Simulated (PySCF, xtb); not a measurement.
Si(Cl)2(Me)(SiH3) (CH6Cl2Si2), SMILES C[Si]([SiH3])(Cl)Cl.

xtb 6.7.1 with GFN2-xTB at its own geometry gives an orbital gap of 4.48 eV and a dipole moment of 2.10 D.

The structure is a stationary point at TPSSh-D3(BJ)/def2-SVP.

### Question
What does PBE/def2-TZVP in PySCF give? (An estimate is asked for; the answer gives what the named calculation found.)

### Answer
gap 5.71 eV (levels -6.91 and -1.21 eV), dipole 1.99 D.
